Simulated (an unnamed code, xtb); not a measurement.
One start relaxed at several levels (xtb for GFN2-xTB, else the unnamed code in def2-TZVP; the unnamed code runs restricted): SiBr4 (intended: SMILES Br[Si](Br)(Br)Br), every atom displaced at random, sigma 0.30 A.

```xyz
5

Br     0.7840    -1.8654    -0.4179
Si    -0.0616    -0.2367    -0.1104
Br    -1.2155     0.0254     1.3700
Br    -0.9187     0.6070    -1.9804
Br     1.4119     1.4696     1.1387
```
Charge 0, spin multiplicity 1.

Bonds are judged by distance (1.2 times the sum of covalent radii, 1.32 for bridging hydrogen, 1.5 where pieces are held stiffly; atoms across a flat four-ring of two O, N, S or halogen bridges, and doubly bridged s-block atoms, are not joined).

```
level     first stationary point  lowering from it (kcal/mol)  final structure  point group  Br–Si bonds (Å)  lowest mode (cm⁻¹)  rough cost (core-s, shared machine)
--------  ----------------------  ---------------------------  ---------------  -----------  ---------------  ------------------  -----------------------------------
GFN2-xTB                 minimum                          0.0       same bonds           Td            2.209                  70                                    -
PBE                      minimum                          0.0       same bonds           Td            2.216                  81                                  200
PBE0                     minimum                          0.0       same bonds           Td            2.195                  85                                  700
```
